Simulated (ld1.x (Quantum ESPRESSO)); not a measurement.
# PBE PAW dataset for titanium (Ti), scalar-relativistic all-electron reference.

| Quantity | Value |
| --- | --- |
| Element | titanium (Ti) |
| Generator | ld1.x (Quantum ESPRESSO) 7.5 |
| Type | PAW |
| Functional | PBE |
| Relativity | scalar-relativistic |
| Frozen core | [Ar] |
| Valence charge | 4 |
| Reference configuration | 3d2 4s2 4p0 |
| Partial waves | 4s (bound): rcut 2.20, rcutus 3.05 bohr; 4s channel at 1.65 Ry: rcut 2.20, rcutus 3.05 bohr; 4p (bound, empty): rcut 2.30, rcutus 2.85 bohr; 4p channel at 3.1 Ry: rcut 2.30, rcutus 2.85 bohr; 3d (bound): rcut 2.05, rcutus 2.40 bohr; 3d channel at 0.35 Ry: rcut 2.05, rcutus 2.40 bohr |
| Local potential | all-electron potential smoothed inside 2.10 bohr (lloc = -1) |
| Core correction | Bessel-smoothed model core inside 1.25 bohr |
| Augmentation charge | PSQ, radius 2.30 bohr |

All-electron outer shells of the reference configuration (PBE, scalar-relativistic, ld1.x):

```csv
shell,level (eV),outermost node (bohr),outermost maximum (bohr)
3s,-62.63,0.40,0.87
3p,-38.86,0.37,0.90
4s,-4.47,1.24,2.92
3d,-4.26,–,0.98
4p,-1.47,1.39,3.80
```

What the tests gave:

| Property | Result |
| --- | --- |
| Cutoffs needed | 15 Ry and 18 Ry (the cutoffs (Ry, on a coarse ladder) from which the occupation-weighted sum of valence levels, in a spherical-Bessel basis at the reference potential, stays within 10 and 1 mRy of its value at 400 Ry) |
| Ghost test | no extra level below or beside the all-electron valence levels (s, p, d, f tested) (spherical-Bessel basis up to 400 Ry, 20 bohr box) |
| Largest excitation error | -702 meV (all-electron minus pseudo) for 3d1 4s0 4p0, out of 7 test configurations |
| Lowest eigenvalue of the overlap operator | 0.40 (d channel) |
| Density cutoff estimated by the generator | 84 Ry |

Generation and tests took about 1.4 s on one core of a shared server CPU.
